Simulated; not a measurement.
All-electron atom: Db in [Rn] 5f14 6d3 7s2. Method: Dirac Kohn-Sham, Wu-Cohen GGA, spin-unpolarised, spherical densities, finite nucleus; open shells are shared between the two j in proportion to 2j + 1; Fermi nuclear charge, rms radius 5.96 fm (estimated from 0.836 A^(1/3) + 0.57 fm); computed with a radial shooting solver on a logarithmic mesh with Libxc functionals.

Unscreened Slater integrals over Kohn-Sham orbitals (cm^-1). Large and small components are both included.

| integral | value |
|---|---|
| F0(6d5/2,6d5/2) | 75472 |
| F2(6d5/2,6d5/2) | 37714 |
| F4(6d5/2,6d5/2) | 24348 |
| F0(6d5/2,6d3/2) | 79194 |
| F2(6d5/2,6d3/2) | 39619 |
| G2(6d5/2,6d3/2) | 39431 |
| G4(6d5/2,6d3/2) | 25549 |
| F0(6d5/2,7s1/2) | 67975 |
| G2(6d5/2,7s1/2) | 28723 |
| F0(6d5/2,5f7/2) | 99097 |
| F2(6d5/2,5f7/2) | 25280 |
| F4(6d5/2,5f7/2) | 12067 |
| G1(6d5/2,5f7/2) | 10493 |
| G3(6d5/2,5f7/2) | 8355.9 |
| G5(6d5/2,5f7/2) | 6428.6 |
| F0(6d3/2,6d3/2) | 83486 |
| F2(6d3/2,6d3/2) | 42235 |
| F0(6d3/2,7s1/2) | 70404 |
| G2(6d3/2,7s1/2) | 26962 |
| F0(6d3/2,5f7/2) | 107950 |
| F2(6d3/2,5f7/2) | 30309 |
| G3(6d3/2,5f7/2) | 10935 |
| G5(6d3/2,5f7/2) | 8354.7 |
| F0(7s1/2,7s1/2) | 63615 |
| F0(7s1/2,5f7/2) | 81535 |
| G3(7s1/2,5f7/2) | 3505.8 |
| F0(5f7/2,5f7/2) | 217810 |
| F2(5f7/2,5f7/2) | 108800 |
| F4(5f7/2,5f7/2) | 71515 |
| F6(5f7/2,5f7/2) | 52725 |

The run behind this needed 0.3 s (wall time) on one thread (processor not recorded).
